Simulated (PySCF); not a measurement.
## Electronic structure of Np⁹¹⁺ (neptunium, charge +91) at the r2SCAN level

Configuration: 1s2, closed-shell 1S. Computed with PySCF 2.14 in an uncontracted even-tempered set (18 s from 340 bohr⁻², ratio 2; 7 p from 520 bohr⁻², ratio 2.2; 4 d from 1500 bohr⁻², ratio 2.2; 4 f from 2300 bohr⁻², ratio 2.2; 3 g from 3500 bohr⁻², ratio 2.2; 2 h from 5200 bohr⁻², ratio 2.2), with scalar relativity by spin-free X2C-1e.

```json
{
 "Total energy": "-9880.57 hartree",
 "One-electron energy": "-9957.32 hartree",
 "Hartree (Coulomb) energy": "157.43 hartree",
 "Exchange-correlation energy": "-80.68 hartree",
 "⟨S²⟩": "0.0000",
 "⟨L²⟩": "0.000",
 "Sum of ⟨r⟩": "0.02483 bohr",
 "Sum of ⟨r²⟩": "0.0004460 bohr²",
 "Time after the integrals": "1.1 s of wall time on 1 thread of Neoverse-N1 (shared host)"
}
```

```tsv
shell	electrons	mean orbital energy (eV)	rms radius, mean of both spins (bohr)
1s	2	-132662.3	0.0149
```

Densities and radii are taken from the X2C orbitals without a picture-change correction, which distorts them close to the nucleus.
